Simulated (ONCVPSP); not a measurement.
Building the ONCV potential for actinium (Ac) (LDA (Perdew-Zunger), scalar-relativistic).

```
Element                 : actinium (Ac)
Generator               : ONCVPSP 4.0.1
Type                    : optimised norm-conserving Vanderbilt (ONCV)
Functional              : LDA (Perdew-Zunger)
Relativity              : scalar-relativistic
Frozen core             : [Xe] 4f14
Valence charge          : 21
Reference configuration : 5d10 6s2 6p6 6d1 7s2
Partial waves           : 6s+7s: rc 2.50 bohr, ncon 3, nbas 7, qcut 6 1/bohr, 2 projectors; 6p: rc 2.00 bohr, ncon 4, nbas 8, qcut 4.6 1/bohr, 2 projectors, debl 3.5 Ha; 5d+6d: rc 1.50 bohr, ncon 5, nbas 10, qcut 12 1/bohr, 2 projectors; f scattering state at 0.04 Ha: rc 2.05 bohr, ncon 4, nbas 9, qcut 5.8 1/bohr, 1 projector
Local potential         : polynomial inside 1.25 bohr (lpopt 3, dvloc0 6 Ha)
Core correction         : Teter function, fcfact 5.75, rcfact 1.4
```

In the f channel the program set the typed energies aside and used -0.004 Ha.

Poles of the logarithmic derivatives, all-electron (AE) and pseudo (PS). s: poles at -1.3, 3.0 (AE) and -1.3, 3.0 (PS) Ha. p: poles at 0.9 (AE) and 0.9 (PS) Ha. d: poles at -2.3 (AE) and -2.3 (PS) Ha. f: poles at 0.6 (AE) and 0.6 (PS) Ha. Test radii: s 2.54, p 2.03, d 1.52, f 2.08 bohr.

- Cutoffs needed: 38 Ha and 43 Ha (the cutoffs (Ha) at which the residual kinetic energy of the hardest occupied pseudo-wave falls to 1 and 0.1 mHa per electron)
- Ghost test: no bound ghost flagged; GHOST(+) flagged for s at 26.7 eV, p at 142.0 eV
- Configuration tests: 1 of 4 tests not solved or not reliable
- rms error of d²Exc/dni dnj: 3.43 mHa without and 0.52 mHa with the model core

The ONCVPSP run behind this took 6 s (wall time) on one thread (processor not recorded).
